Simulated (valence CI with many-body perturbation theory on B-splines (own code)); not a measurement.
## E1 transitions of Sg23+

Level of theory: relativistic CI+MBPT: five valence electrons over a frozen Dirac-Fock core [Xe] 4f14 5d10, radial functions for each j: 7 s, 7 p, 7 d, 7 f, 4 g, 2 h, with the one-electron correlation potential Σ1 (screened to all orders), the two-electron term Σ2, the three-electron term Σ3, Breit, model QED; selected single and double excitations, second order for the rest, scaled by the run's own slope (own B-spline code, finite nucleus).

No measured levels were compared; by estimate terms of the open shell hold to a few per cent of their energy, and close levels can change places; configurations with another count of f electrons can be misplaced by thousands of cm⁻¹. Among the levels kept, up to 1000 cm⁻¹ of a level comes from second order outside the variational space, and about a tenth of that is noise between levels of different J, which matters for small intervals. The start configuration was taken from a lighter ion of the sequence.

Lines 151 to 200 of 524 in falling wavelength, among levels below 32.370 eV, chosen from the strongest by gf and those to the six lowest levels. Wavelengths and rates use the calculated energies, so an error of 2000 cm⁻¹ moves a line at 92.79 nm by 1.9 % and its rate by three times that or more. Electric multipoles are in the length gauge, E1 and E2 with the static RPA response of the core. Weak lines are less certain than strong ones. Lines between different terms over intervals too small for the method are left out, as are lines whose strength nearly cancels. Where a level lies close to another of its J and parity, the split of strength between their lines is uncertain. The highest levels of a list are the least certain.

Levels are named by their leading jj configuration (3d3/2^4 stands for four electrons in 3d with j = 3/2), which in mixed levels can hold well under half, so a name can repeat and another be missing. Letters in brackets count levels of one name in rising energy.

```tsv
λ vac (nm)	Upper	Lower	A (s⁻¹)	S (a.u.)
92.79	(5f5/2 5f7/2^3 6s) J=13/2 [b]	(5f5/2 5f7/2^2 6s^2) J=13/2 [b]	1.07e+05	5.93e-04
92.45	(5f5/2^2 5f7/2^2 6s) J=15/2 [f]	(5f5/2 5f7/2^2 6s^2) J=17/2	4.58e+05	2.86e-03
92.31	(5f5/2^2 5f7/2^2 6s) J=13/2 [i]	(5f7/2^3 6s^2) J=15/2	7.59e+04	4.13e-04
92.24	(5f5/2^3 5f7/2 6s) J=9/2 [c]	(5f5/2^2 5f7/2 6s^2) J=9/2 [a]	2.79e+04	1.08e-04
92.10	(5f5/2 5f7/2^3 6s) J=9/2 [d]	(5f5/2 5f7/2^2 6s^2) J=7/2 [b]	8.57e+04	3.31e-04
91.98	(5f5/2^4 5f7/2) J=15/2	(5f5/2^3 5f7/2 6s) J=13/2 [b]	1.75e+05	1.07e-03
91.68	(5f5/2 5f7/2^3 6s) J=9/2 [f]	(5f7/2^3 6s^2) J=9/2	1.19e+05	4.52e-04
91.24	(5f5/2 5f7/2^3 6s) J=11/2 [e]	(5f7/2^3 6s^2) J=9/2	1.39e+05	6.25e-04
90.94	(5f5/2^2 5f7/2^2 6s) J=11/2 [g]	(5f5/2 5f7/2^2 6s^2) J=11/2 [a]	1.00e+05	4.45e-04
90.90	(5f5/2^2 5f7/2^2 6s) J=9/2 [i]	(5f5/2 5f7/2^2 6s^2) J=9/2 [b]	2.81e+05	1.04e-03
90.44	(5f5/2^2 5f7/2^2 6s) J=9/2 [a]	(5f5/2^2 5f7/2 6s^2) J=7/2 [b]	1.38e+05	5.03e-04
90.32	(5f5/2 5f7/2^3 6s) J=9/2 [d]	(5f5/2 5f7/2^2 6s^2) J=9/2 [c]	5.66e+05	2.06e-03
90.20	(5f5/2 5f7/2^3 6s) J=3/2 [a]	(5f5/2 5f7/2^2 6s^2) J=3/2 [b]	3.48e+05	5.04e-04
90.05	(5f5/2^3 5f7/2 6s) J=3/2 [a]	(5f5/2^3 6s^2) J=3/2	8.72e+04	1.26e-04
89.95	(5f5/2^2 5f7/2^2 6s) J=3/2 [g]	(5f5/2 5f7/2^2 6s^2) J=5/2 [b]	4.28e+05	6.14e-04
89.84	(5f5/2^2 5f7/2^2 6s) J=13/2 [a]	(5f5/2^2 5f7/2 6s^2) J=13/2	2.81e+04	1.41e-04
89.65	(5f5/2 5f7/2^3 6s) J=5/2 [c]	(5f5/2 5f7/2^2 6s^2) J=7/2 [b]	1.51e+05	3.22e-04
89.65	(5f5/2 5f7/2^3 6s) J=13/2 [b]	(5f5/2 5f7/2^2 6s^2) J=11/2 [b]	3.12e+05	1.55e-03
89.62	(5f5/2 5f7/2^3 6s) J=13/2 [c]	(5f7/2^3 6s^2) J=15/2	6.54e+04	3.25e-04
89.20	(5f5/2 5f7/2^3 6s) J=7/2 [e]	(5f5/2 5f7/2^2 6s^2) J=7/2 [b]	1.06e+05	2.97e-04
89.20	(5f5/2^2 5f7/2^2 6s) J=13/2 [g]	(5f5/2 5f7/2^2 6s^2) J=13/2 [b]	6.03e+04	2.96e-04
88.74	(5f5/2^3 5f7/2 6s) J=9/2 [f]	(5f5/2^2 5f7/2 6s^2) J=9/2 [b]	1.46e+05	5.04e-04
88.67	(5f5/2^2 5f7/2^2 6s) J=7/2 [a]	(5f5/2^2 5f7/2 6s^2) J=7/2 [b]	3.27e+05	9.01e-04
88.62	(5f5/2 5f7/2^3 6s) J=9/2 [e]	(5f5/2 5f7/2^2 6s^2) J=7/2 [b]	1.03e+05	3.54e-04
88.42	(5f5/2^2 5f7/2^2 6s) J=7/2 [f]	(5f5/2 5f7/2^2 6s^2) J=7/2 [a]	1.40e+05	3.82e-04
88.38	(5f5/2 5f7/2^3 6s) J=5/2 [e]	(5f5/2 5f7/2^2 6s^2) J=7/2 [c]	2.38e+05	4.87e-04
88.28	(5f5/2 5f7/2^3 6s) J=11/2 [a]	(5f5/2 5f7/2^2 6s^2) J=13/2 [b]	6.84e+04	2.79e-04
87.81	(5f5/2^3 5f7/2 6s) J=5/2 [a]	(5f5/2^3 6s^2) J=3/2	1.08e+05	2.17e-04
87.78	(5f5/2^2 5f7/2^2 6s) J=11/2 [j]	(5f5/2 5f7/2^2 6s^2) J=11/2 [b]	1.47e+05	5.87e-04
87.69	(5f5/2^2 5f7/2^2 6s) J=9/2 [g]	(5f5/2 5f7/2^2 6s^2) J=7/2 [a]	4.27e+05	1.42e-03
87.48	(5f5/2^2 5f7/2^2 6s) J=15/2 [a]	(5f5/2^2 5f7/2 6s^2) J=13/2	2.26e+04	1.20e-04
87.46	(5f5/2 5f7/2^3 6s) J=9/2 [a]	(5f5/2 5f7/2^2 6s^2) J=11/2 [b]	1.13e+05	3.74e-04
87.37	(5f5/2 5f7/2^3 6s) J=11/2 [d]	(5f5/2 5f7/2^2 6s^2) J=9/2 [c]	1.20e+05	4.74e-04
87.21	(5f5/2^2 5f7/2^2 6s) J=11/2 [g]	(5f5/2 5f7/2^2 6s^2) J=9/2 [a]	1.12e+05	4.38e-04
86.60	(5f5/2^3 5f7/2 6s) J=7/2 [e]	(5f5/2^2 5f7/2 6s^2) J=7/2 [a]	1.27e+05	3.27e-04
86.55	(5f5/2^2 5f7/2^2 6s) J=11/2 [h]	(5f5/2 5f7/2^2 6s^2) J=11/2 [a]	7.97e+04	3.06e-04
86.45	(5f5/2^2 5f7/2^2 6s) J=5/2 [i]	(5f5/2 5f7/2^2 6s^2) J=5/2 [a]	1.51e+05	2.88e-04
86.28	(5f5/2^2 5f7/2^2 6s) J=13/2 [g]	(5f5/2 5f7/2^2 6s^2) J=11/2 [b]	3.84e+05	1.71e-03
86.26	(5f5/2^3 5f7/2 6s) J=3/2 [b]	(5f5/2^3 6s^2) J=5/2	3.02e+05	3.83e-04
86.25	(5f5/2^2 5f7/2^2 6s) J=7/2 [g]	(5f5/2 5f7/2^2 6s^2) J=7/2 [a]	2.22e+05	5.61e-04
86.00	(5f5/2^4 5f7/2) J=11/2	(5f5/2^3 5f7/2 6s) J=11/2 [b]	3.07e+05	1.16e-03
85.79	(5f5/2 5f7/2^3 6s) J=7/2 [a]	(5f5/2^2 5f7/2 6s^2) J=7/2 [c]	1.20e+05	3.00e-04
85.79	(5f5/2^2 5f7/2^2 6s) J=9/2 [g]	(5f5/2 5f7/2^2 6s^2) J=9/2 [a]	1.43e+05	4.47e-04
85.49	(5f5/2^2 5f7/2^2 6s) J=9/2 [c]	(5f5/2^2 5f7/2 6s^2) J=11/2 [b]	1.00e+05	3.09e-04
85.43	(5f5/2 5f7/2^3 6s) J=11/2 [a]	(5f5/2 5f7/2^2 6s^2) J=11/2 [b]	1.59e+05	5.87e-04
85.28	(5f5/2^2 5f7/2^2 6s) J=5/2 [k]	(5f5/2 5f7/2^2 6s^2) J=3/2 [b]	3.11e+05	5.71e-04
85.15	(5f5/2 5f7/2^3 6s) J=3/2 [a]	(5f5/2 5f7/2^2 6s^2) J=1/2	2.57e+05	3.13e-04
85.03	(5f5/2 5f7/2^3 6s) J=1/2	(5f5/2 5f7/2^2 6s^2) J=1/2	5.52e+05	3.35e-04
84.92	(5f5/2^3 5f7/2 6s) J=7/2 [e]	(5f5/2^2 5f7/2 6s^2) J=5/2 [a]	1.73e+05	4.18e-04
84.89	(5f5/2 5f7/2^3 6s) J=9/2 [a]	(5f5/2 5f7/2^2 6s^2) J=9/2 [b]	2.36e+05	7.14e-04
```

Time and hardware: the calculation behind this needed 32 min of wall time on one thread of Intel Xeon at 2.3 GHz. The host was shared with other jobs.
